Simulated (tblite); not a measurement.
Start geometry of 2,3,3-trifluoroacryloyl fluoride, `O=C(C(F)=C(F)F)F` from a force field or distance geometry (Å):
```
atom  x, y, z in Å
O1     2.212   -0.553    0.652
C2     1.233    0.070    0.215
F3     1.460    1.313   -0.201
C4    -0.122   -0.472    0.146
F5    -0.285   -1.744    0.606
C6    -1.148    0.226   -0.322
F7    -2.372   -0.326   -0.362
F8    -0.970    1.495   -0.758
```

Question: What comes out of this run: GFN2-xTB geometry optimisation, gas phase in tblite?

Answer: 
```
atom  x, y, z in Å
O1     2.244   -0.566    0.663
C2     1.308    0.018    0.254
F3     1.420    1.288   -0.202
C4    -0.086   -0.455    0.151
F5    -0.282   -1.707    0.586
C6    -1.140    0.230   -0.320
F7    -2.357   -0.254   -0.383
F8    -1.097    1.455   -0.774
```

The energy falls by 9.3 kcal/mol over 21 L-BFGS steps, the largest force on an atom goes from 5.17 to 0.007 eV/Å, and the atoms move by 0.071 Å rms after alignment. The bond that changes most is O1=C2 (carbonyl oxygen to acyl halide carbon), which shortens by 0.063 Å. Bonds longer at the end by more than 0.005 Å: 3 of 7; shorter: 4. Among the angles that change most is F7–C6–F8, from 119.7° to 111.1°. Rotational constants go from 3105, 1747, 1118 to 3267, 1701, 1119 MHz. The orientation of the end geometry is arbitrary; only internal coordinates are fixed.

Its GFN2-xTB frequencies are all real (lowest 56 cm⁻¹). The numbers are those of one conformer. 2 starts were optimised and ended at 0.00 and 0.08 kcal/mol (GFN2-xTB); the lowest of these is shown.

The numbers are calculated, not measured.
